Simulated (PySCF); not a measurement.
C$_{4}$H$_{7}$O$_{3}$, charge +1, triplet (typed; the unrestricted solution is spin-contaminated), at a GFN2-xTB geometry of the parent state (a higher spin typed on purpose: for a closed-shell molecule this is an excited state); PySCF with MP2/pcseg-1.

Input for PySCF:
```python
from pyscf import gto, scf, mp

mol = gto.M(
    atom='''
C    -1.87835651   -1.28641499    0.36024945
C    -0.95615611   -0.51593640   -0.56191159
C    -0.98188754    1.01809439   -0.35995699
O     0.34620602    1.32344604    0.10224525
C     1.03439960    0.24559940    0.12518641
O     2.24915924    0.27205027    0.49933720
O     0.43760793   -0.82759717   -0.24533173
H    -1.72017047   -1.00944066    1.39988796
H    -2.90924684   -1.07483737    0.09099179
H    -1.70909448   -2.35424531    0.25145875
H    -1.10706064   -0.81422135   -1.60347219
H    -1.16175519    1.58689461   -1.27541426
H    -1.69051863    1.33529910    0.41016276
H     2.72606424   -0.58069637    0.49497583
''',
    basis='pcseg-1',
    charge=1,
    spin=2,
    verbose=5,
)

mf = scf.UHF(mol)
mf.kernel()

pt = mp.MP2(mf)
pt.kernel()
print('E(MP2) = %.10f' % pt.e_tot)
mf.analyze()
```

It wrote (shortened):

```
PySCF version 2.14.0

[INPUT] verbose = 5
[INPUT] max_memory = 4000
[INPUT] num. atoms = 14
[INPUT] num. electrons = 54
[INPUT] charge = 1
[INPUT] spin (= nelec alpha-beta = 2S) = 2
[INPUT] symmetry False subgroup None
[INPUT] Mole.unit = angstrom
[INPUT] Symbol           X                Y                Z      unit          X                Y                Z       unit  Magmom
[...]
[INPUT] ---------------- BASIS SET ----------------
[INPUT] l, kappa, [nprim/nctr], expnt,             c_1 c_2 ...
[INPUT] C
[...]
                                187.145           0.0449576    0    0
                                42.5126           0.197901    0    0
                                11.7393            0.5    0    0
                                3.50548           0.480364    0    0
                                5.39089              0 -0.070398    0
                                0.493341             0  0.5    0
                                0.149741             0    0    1
[...]
                                1.93658           0.224999    0
                                0.526296           0.5    0
                                0.136319             0    1
[...]
[INPUT] O
[...]
                                344.416           0.0437333    0    0
                                78.2538           0.194796    0    0
                                21.7195            0.5    0    0
                                6.55907           0.484614    0    0
                                10.4656              0 -0.0713343    0
                                0.964351             0  0.5    0
                                0.285127             0    0    1
[...]
                                3.68999           0.242689    0
                                0.992996           0.5    0
                                0.244924             0    1
[...]
[INPUT] H
[...]
                                1.86871           0.15915    0
                                0.418208           0.5    0
                                0.1061               0    1
[...]
nuclear repulsion = 333.504640510687
number of shells = 35
number of NR pGTOs = 224
number of NR cGTOs = 133
basis = pcseg-1
ecp = {}

******** <class 'pyscf.scf.uhf.UHF'> ********
method = UHF
initial guess = minao
damping factor = 0
level_shift factor = 0
DIIS = <class 'pyscf.scf.diis.CDIIS'>
diis_start_cycle = 1
diis_space = 8
diis_damp = 0
SCF conv_tol = 1e-09
SCF conv_tol_grad = None
SCF max_cycles = 50
direct_scf = True
direct_scf_tol = 1e-13
number electrons alpha = 28  beta = 26
Set gradient conv threshold to 3.16228e-05
E1 = -1178.782103162308  E2 = 463.24897589770507  Ecoul = 511.7574879751319  Exc = -48.508512077426815
init E= -382.028486753916
cond(S) = 1879.6882750731327

  alpha mo_energy =
[-20.75540191 -20.74212672 -20.73924602 -11.3178663  -11.30699157
 -11.29735767 -11.29082391  -2.02728518  -1.69398615  -1.61295916
  -1.38014557  -1.15560433  -0.94360516  -0.90415256  -0.77098277
  -0.71547489  -0.65120483  -0.60600001  -0.55139299  -0.54629065
  -0.52134102  -0.49276222  -0.48121958  -0.44439665  -0.40807869
  -0.34767951  -0.32209665   0.08524917   0.11133056   0.11899167
   0.14349283   0.16120803   0.17031954   0.19416815   0.20814726
   0.21479153   0.26369762   0.29249608   0.31692207   0.35134459
   0.4553449    0.49311668   0.51963029   0.52888438   0.57733293
   0.60278064   0.6345191    0.66294849   0.66671006   0.6821628
   0.71451546   0.74425859   0.77561838   0.78314498   0.79415982
   0.79519068   0.80660026   0.81887173   0.81991282   0.83891121
   0.84623572   0.90616136   1.00540671   1.02732953   1.08728736
   1.14491996   1.15910906   1.21240824   1.22282105   1.23932876
   1.31763236   1.39685465   1.46891294   1.55823631   1.57022538
   1.66172607   1.68186451   1.72848911   1.78767624   1.8368882
   1.91503514   1.95541121   1.97037337   1.9826427    2.01555581
   2.03046089   2.06377536   2.09755954   2.11475077   2.13076014
   2.14985517   2.17673777   2.20050523   2.21221516   2.22456195
   2.25420376   2.2762346    2.35036704   2.36806528   2.40317491
   2.43441505   2.45084451   2.51932934   2.54998516   2.6215932
   2.65298394   2.71236669   2.71843888   2.77897381   2.81709809
   2.83713873   2.85994871   2.91034166   2.96325628   2.99500951
   3.02143781   3.07685739   3.10685249   3.17639563   3.20020392
   3.2556351    3.26849475   3.31563541   3.3672757    3.40145414
   3.46275526   3.48345724   3.54506774   3.5762085    3.58186331
   3.61936315   3.78622936   4.030761  ]
  beta  mo_energy =
[-20.75540191 -20.74212672 -20.73924602 -11.3178663  -11.30699157
 -11.29735767 -11.29082391  -2.02728518  -1.69398615  -1.61295916
  -1.38014557  -1.15560433  -0.94360516  -0.90415256  -0.77098277
  -0.71547489  -0.65120483  -0.60600001  -0.55139299  -0.54629065
  -0.52134102  -0.49276222  -0.48121958  -0.44439665  -0.40807869
  -0.34767951  -0.32209665   0.08524917   0.11133056   0.11899167
   0.14349283   0.16120803   0.17031954   0.19416815   0.20814726
   0.21479153   0.26369762   0.29249608   0.31692207   0.35134459
   0.4553449    0.49311668   0.51963029   0.52888438   0.57733293
   0.60278064   0.6345191    0.66294849   0.66671006   0.6821628
   0.71451546   0.74425859   0.77561838   0.78314498   0.79415982
   0.79519068   0.80660026   0.81887173   0.81991282   0.83891121
   0.84623572   0.90616136   1.00540671   1.02732953   1.08728736
   1.14491996   1.15910906   1.21240824   1.22282105   1.23932876
   1.31763236   1.39685465   1.46891294   1.55823631   1.57022538
   1.66172607   1.68186451   1.72848911   1.78767624   1.8368882
   1.91503514   1.95541121   1.97037337   1.9826427    2.01555581
   2.03046089   2.06377536   2.09755954   2.11475077   2.13076014
   2.14985517   2.17673777   2.20050523   2.21221516   2.22456195
   2.25420376   2.2762346    2.35036704   2.36806528   2.40317491
   2.43441505   2.45084451   2.51932934   2.54998516   2.6215932
[...]
SCF not converged.
E(UMP2) = -380.537265226518  E_corr = -1.1186199060282
E(SCS-UMP2) = -380.497753108514  E_corr = -1.07910778802427
E(MP2) = -380.5372652265
Total Energy =                        -379.418645320489986
[...]
spin_pop of  0 C 3dx2-y2    0.00054
spin_pop of  1 C 1s       -0.00000
spin_pop of  1 C 2s        0.03503
spin_pop of  1 C 3s        0.00029
spin_pop of  1 C 2px       0.34121
spin_pop of  1 C 2py       0.03160
spin_pop of  1 C 2pz       0.08021
spin_pop of  1 C 3px       0.04640
spin_pop of  1 C 3py       0.00277
spin_pop of  1 C 3pz       0.00167
spin_pop of  1 C 3dxy      0.00184
spin_pop of  1 C 3dyz      0.00038
spin_pop of  1 C 3dz^2     0.00094
spin_pop of  1 C 3dxz      0.00099
spin_pop of  1 C 3dx2-y2    0.00101
spin_pop of  2 C 1s       -0.00000
spin_pop of  2 C 2s       -0.00141
spin_pop of  2 C 3s        0.00011
spin_pop of  2 C 2px       0.12434
spin_pop of  2 C 2py      -0.01778
spin_pop of  2 C 2pz       0.02333
spin_pop of  2 C 3px       0.02970
spin_pop of  2 C 3py       0.00126
spin_pop of  2 C 3pz       0.00439
spin_pop of  2 C 3dxy      0.00162
spin_pop of  2 C 3dyz      0.00038
spin_pop of  2 C 3dz^2     0.00028
spin_pop of  2 C 3dxz      0.00087
spin_pop of  2 C 3dx2-y2    0.00073
spin_pop of  3 O 1s       -0.00000
spin_pop of  3 O 2s        0.04381
spin_pop of  3 O 3s        0.00078
spin_pop of  3 O 2px       0.08548
spin_pop of  3 O 2py       0.02675
spin_pop of  3 O 2pz       0.32139
spin_pop of  3 O 3px       0.00120
spin_pop of  3 O 3py       0.00000
spin_pop of  3 O 3pz      -0.00075
spin_pop of  3 O 3dxy     -0.00005
spin_pop of  3 O 3dyz     -0.00005
spin_pop of  3 O 3dz^2    -0.00003
spin_pop of  3 O 3dxz     -0.00013
spin_pop of  3 O 3dx2-y2    0.00014
spin_pop of  4 C 1s        0.00000
spin_pop of  4 C 2s       -0.01649
spin_pop of  4 C 3s        0.00519
spin_pop of  4 C 2px      -0.03379
spin_pop of  4 C 2py      -0.02927
spin_pop of  4 C 2pz      -0.18627
spin_pop of  4 C 3px       0.00022
spin_pop of  4 C 3py      -0.00121
spin_pop of  4 C 3pz       0.00050
spin_pop of  4 C 3dxy     -0.00001
spin_pop of  4 C 3dyz      0.00120
spin_pop of  4 C 3dz^2     0.00042
spin_pop of  4 C 3dxz     -0.00028
spin_pop of  4 C 3dx2-y2    0.00053
spin_pop of  5 O 1s        0.00000
spin_pop of  5 O 2s        0.00633
spin_pop of  5 O 3s        0.00006
spin_pop of  5 O 2px       0.00666
spin_pop of  5 O 2py       0.00290
spin_pop of  5 O 2pz      -0.04597
spin_pop of  5 O 3px      -0.00014
spin_pop of  5 O 3py       0.00014
spin_pop of  5 O 3pz      -0.00116
spin_pop of  5 O 3dxy      0.00006
spin_pop of  5 O 3dyz     -0.00003
spin_pop of  5 O 3dz^2     0.00018
spin_pop of  5 O 3dxz      0.00026
spin_pop of  5 O 3dx2-y2    0.00006
spin_pop of  6 O 1s       -0.00000
spin_pop of  6 O 2s        0.08221
spin_pop of  6 O 3s        0.00106
spin_pop of  6 O 2px       0.12169
spin_pop of  6 O 2py       0.04623
spin_pop of  6 O 2pz       0.58536
spin_pop of  6 O 3px       0.00268
spin_pop of  6 O 3py       0.00015
spin_pop of  6 O 3pz      -0.00010
spin_pop of  6 O 3dxy      0.00005
spin_pop of  6 O 3dyz      0.00046
spin_pop of  6 O 3dz^2    -0.00007
spin_pop of  6 O 3dxz     -0.00015
spin_pop of  6 O 3dx2-y2    0.00043
spin_pop of  7 H 1s        0.00348
spin_pop of  7 H 2s        0.00065
spin_pop of  7 H 2px      -0.00001
spin_pop of  7 H 2py       0.00038
spin_pop of  7 H 2pz      -0.00002
spin_pop of  8 H 1s        0.02012
spin_pop of  8 H 2s        0.00104
spin_pop of  8 H 2px      -0.00002
spin_pop of  8 H 2py       0.00026
spin_pop of  8 H 2pz       0.00020
spin_pop of  9 H 1s        0.00402
spin_pop of  9 H 2s        0.00003
spin_pop of  9 H 2px       0.00001
spin_pop of  9 H 2py      -0.00003
spin_pop of  9 H 2pz       0.00035
spin_pop of  10 H 1s        0.05431
spin_pop of  10 H 2s        0.00373
spin_pop of  10 H 2px       0.00223
spin_pop of  10 H 2py       0.00028
spin_pop of  10 H 2pz       0.00023
spin_pop of  11 H 1s        0.04096
spin_pop of  11 H 2s        0.00159
spin_pop of  11 H 2px       0.00061
spin_pop of  11 H 2py       0.00007
spin_pop of  11 H 2pz       0.00017
spin_pop of  12 H 1s        0.03858
spin_pop of  12 H 2s        0.00174
spin_pop of  12 H 2px       0.00063
spin_pop of  12 H 2py       0.00005
spin_pop of  12 H 2pz       0.00002
spin_pop of  13 H 1s        0.01702
spin_pop of  13 H 2s        0.00654
spin_pop of  13 H 2px      -0.00001
spin_pop of  13 H 2py       0.00001
spin_pop of  13 H 2pz      -0.00008
 ** Mulliken Spin Density (per atom)  **
spin density of  0 C =      0.06006
spin density of  1 C =      0.54432
spin density of  2 C =      0.16782
spin density of  3 O =      0.47855
spin density of  4 C =     -0.25927
spin density of  5 O =     -0.03065
spin density of  6 O =      0.84001
spin density of  7 H =      0.00449
spin density of  8 H =      0.02161
spin density of  9 H =      0.00438
spin density of  10 H =      0.06078
spin density of  11 H =      0.04339
spin density of  12 H =      0.04102
spin density of  13 H =      0.02348
 ** Mulliken pop alpha/beta on meta-lowdin orthogonal AOs **
 ** Mulliken pop       alpha | beta **
In total            28.00000 | 26.00000
 ** Mulliken atomic charges   ( Nelec_alpha | Nelec_beta ) **
charge of  0C =     -0.21066  (     3.13536      3.07530 )
charge of  1C =     -0.11145  (     3.32788      2.78357 )
charge of  2C =     -0.05303  (     3.11043      2.94261 )
charge of  3O =     -0.17449  (     4.32652      3.84797 )
charge of  4C =      0.80015  (     2.47029      2.72956 )
charge of  5O =     -0.37996  (     4.17466      4.20530 )
charge of  6O =     -0.07774  (     4.45887      3.61887 )
charge of  7H =      0.10227  (     0.45111      0.44662 )
charge of  8H =      0.13217  (     0.44472      0.42311 )
charge of  9H =      0.11652  (     0.44393      0.43955 )
charge of  10H =      0.16385  (     0.44846      0.38768 )
charge of  11H =      0.15593  (     0.44373      0.40034 )
charge of  12H =      0.14825  (     0.44638      0.40536 )
charge of  13H =      0.38819  (     0.31764      0.29416 )

WARN: System has nonzero charge 1; the dipole moment is origin-dependent.
Location of origin: [0. 0. 0.]

Dipole moment(X, Y, Z, Debye):  0.74536, -1.36767, -0.28290
```

The run did not converge; its last values are not results.
